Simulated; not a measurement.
**Molecular dynamics of BrH₄N**

input.yaml

```yaml
crystal:
  periodic: [false, false, false]
  atoms:
    - { symbol: "N", position_ang: [-0.005586, 0.036876, -0.731571] }
    - { symbol: H, position_ang: [0.398999, 0.898163, -1.058133] }
    - { symbol: H, position_ang: [0.519245, -0.717526, -1.140946] }
    - { symbol: H, position_ang: [-0.941935, -0.014151, -1.095985] }
    - { symbol: Br, position_ang: [0.02046, -0.137809, 2.727692] }
    - { symbol: H, position_ang: [0.008917, -0.065552, 1.298944] }
basis:
  gaussian: { orbitals: def2-SVP }
hamiltonian:
  xc: hf
md:
  timestep: 0.5
  n_steps: 500
  ensemble: nve
  temperature: 500.0
  initial_velocities: maxwell_boltzmann
  seed: 487578
  masses: [{ species: H, mass: 10.0 }]
scf:
  lower_state_search: "off"
```

Command:

```bash
$ dft run input.yaml --threads 1 --pin off --max-ram 2048MiB --backend cpu --events-out ev --progress --plain --runs-dir out
```

It starts from a relaxed structure.

Output, in part (step lines, the closing report, with atoms numbered from 0):

```
md step     0: t =     0.00 fs  T =   500.0 K  F+E_penalty+E_count = -71534.51545248 eV  E_kin = 0.258520 eV  conserved = -71534.25693248 eV  (23 SCF iters)
md step     1: t =     0.50 fs  T =   498.0 K  F+E_penalty+E_count = -71534.51438630 eV  E_kin = 0.257461 eV  conserved = -71534.25692548 eV  (14 SCF iters)
md step     2: t =     1.00 fs  T =   492.0 K  F+E_penalty+E_count = -71534.51131307 eV  E_kin = 0.254400 eV  conserved = -71534.25691270 eV  (14 SCF iters)
md step     3: t =     1.50 fs  T =   482.6 K  F+E_penalty+E_count = -71534.50642209 eV  E_kin = 0.249527 eV  conserved = -71534.25689544 eV  (14 SCF iters)
md step     4: t =     2.00 fs  T =   470.2 K  F+E_penalty+E_count = -71534.49997595 eV  E_kin = 0.243101 eV  conserved = -71534.25687511 eV  (14 SCF iters)
md step     5: t =     2.50 fs  T =   455.4 K  F+E_penalty+E_count = -71534.49228823 eV  E_kin = 0.235435 eV  conserved = -71534.25685317 eV  (14 SCF iters)
md step     6: t =     3.00 fs  T =   438.8 K  F+E_penalty+E_count = -71534.48370056 eV  E_kin = 0.226870 eV  conserved = -71534.25683097 eV  (14 SCF iters)
md step     7: t =     3.50 fs  T =   421.1 K  F+E_penalty+E_count = -71534.47456091 eV  E_kin = 0.217751 eV  conserved = -71534.25680972 eV  (14 SCF iters)
[... lines left out ...]
md step   497: t =   248.50 fs  T =   209.7 K  F+E_penalty+E_count = -71534.36525537 eV  E_kin = 0.108415 eV  conserved = -71534.25684014 eV  (14 SCF iters)
md step   498: t =   249.00 fs  T =   205.4 K  F+E_penalty+E_count = -71534.36302304 eV  E_kin = 0.106204 eV  conserved = -71534.25681865 eV  (14 SCF iters)
md step   499: t =   249.50 fs  T =   200.6 K  F+E_penalty+E_count = -71534.36053841 eV  E_kin = 0.103743 eV  conserved = -71534.25679543 eV  (14 SCF iters)
md step   500: t =   250.00 fs  T =   196.1 K  F+E_penalty+E_count = -71534.35816412 eV  E_kin = 0.101391 eV  conserved = -71534.25677262 eV  (14 SCF iters)
Total energy: -71534.35816412 eV, -2628.8391748020 hartree
Atom 0 at    -0.070992     0.035365    -0.827761 Å, force    -1.377433    -0.565571     0.144092 eV/Å
Atom 1 at     0.303735     0.914585    -1.056973 Å, force     1.097350     0.894848    -0.226314 eV/Å
Atom 2 at     0.481906    -0.708490    -1.186370 Å, force     0.749904    -0.147828    -0.281129 eV/Å
Atom 3 at    -0.909871     0.010617    -1.385656 Å, force    -0.301742    -0.218694     0.358593 eV/Å
Atom 4 at     0.007091    -0.127520     2.778254 Å, force     0.274569    -0.069599    -0.688956 eV/Å
Atom 5 at     0.307896    -0.195874     1.363603 Å, force    -0.442649     0.106844     0.693714 eV/Å
Dipole moment:     0.090067     0.034442    -0.815581 e Å
```

The steps, from the saved trajectory:

```
time (fs)  T (K)  potential energy less start (eV)  conserved less start (meV/atom)
      0.0    500                             0.000                             0.00
      8.0    294                             0.107                             0.03
     16.0    223                             0.144                             0.03
     24.0    224                             0.143                             0.03
     32.0    250                             0.129                             0.02
     40.0    205                             0.153                             0.01
     48.0     88                             0.213                             0.04
     56.0    216                             0.147                             0.02
     64.0    228                             0.141                             0.02
     72.0    258                             0.125                             0.02
     80.0    272                             0.118                             0.01
     88.0    234                             0.138                             0.03
     96.0    359                             0.073                             0.02
    104.0    365                             0.070                             0.01
    112.0    203                             0.154                             0.03
    120.0    203                             0.154                             0.03
    128.0    302                             0.102                             0.02
    136.0    130                             0.191                             0.03
    144.0     94                             0.210                             0.01
    152.0    160                             0.176                             0.02
    160.0    212                             0.149                             0.02
    168.0    200                             0.155                             0.01
    176.0    124                             0.195                             0.03
    184.0    338                             0.084                             0.00
    192.0    312                             0.098                             0.02
    200.0    246                             0.132                             0.04
    208.0    293                             0.107                             0.02
    216.0    254                             0.127                             0.02
    224.0    344                             0.081                             0.01
    232.0    228                             0.141                             0.02
    240.0    120                             0.197                             0.04
    248.0    213                             0.149                             0.01
```

The run went to its last step. The conserved energy stayed within 0.041 meV per atom of its start (net change 0.027 meV per atom), so the integration is sound. The temperature averaged 0.45 of the 500 K drawn at the start: a run that starts near a minimum puts about half its kinetic energy into the potential. A run of 0.25 ps of so small a system gives no equilibrium averages.

The same pairs are bonded in the first frame and the last. Pairs count as bonded within 1.25 times the sum of covalent radii (0.12 Å more for H–H).

Last frame:

```xyz
6
Properties=species:S:1:pos:R:3
N -0.071 0.035 -0.828
H 0.304 0.915 -1.057
H 0.482 -0.709 -1.186
H -0.910 0.011 -1.386
Br 0.007 -0.128 2.778
H 0.308 -0.196 1.364
```

The run took 6.6 min on 1 thread of Intel(R) Xeon(R) Platinum 8259CL CPU @ 2.50GHz (Skylake/Cascade Lake), with other jobs on the host, peak memory 0.13 GiB.
